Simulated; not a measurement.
All-electron atom: Ca in [Ar] 4s2 (the NIST ground configuration). Method: non-relativistic Kohn-Sham, SCAN, spin-unpolarised, spherical densities, point nucleus; meta-GGA in the generalised Kohn-Sham scheme; computed with a radial shooting solver on a logarithmic mesh with Libxc functionals.

Normalised radial functions P(r) = r R(r), r in bohr:

| r | 2s | 2p |
|---|---|---|
| 0.006508 | 0.2889 | 0.0099 |
| 0.009787 | 0.4059 | 0.0217 |
| 0.01472 | 0.5500 | 0.0468 |
| 0.02231 | 0.7062 | 0.0998 |
| 0.03355 | 0.8184 | 0.2024 |
| 0.05045 | 0.7933 | 0.3893 |
| 0.07587 | 0.4983 | 0.6937 |
| 0.1141 | -0.1549 | 1.1099 |
| 0.1716 | -1.0338 | 1.5242 |
| 0.258 | -1.6745 | 1.6912 |
| 0.388 | -1.5768 | 1.3906 |
| 0.5835 | -0.8619 | 0.7523 |
| 0.8775 | -0.2405 | 0.2291 |
| 1.32 | -0.0278 | 0.0320 |
| 2 | -0.0008 | 0.0013 |
| 3.008 | 0.0000 | 0.0000 |
| 4.524 | 0.0000 | 0.0000 |
| 6.803 | 0.0000 | 0.0000 |
| 10.23 | 0.0000 | 0.0000 |

2s: eigenvalue -417.51 eV, 1 radial node at r = 0.105 bohr, <r> = 0.365 bohr, 90 % of the charge inside 0.568 bohr. 2p: eigenvalue -339.02 eV, 0 radial nodes, <r> = 0.328 bohr, 90 % of the charge inside 0.540 bohr.

Time and hardware: the run behind this needed 0.12 s of wall time on one thread (processor not recorded).
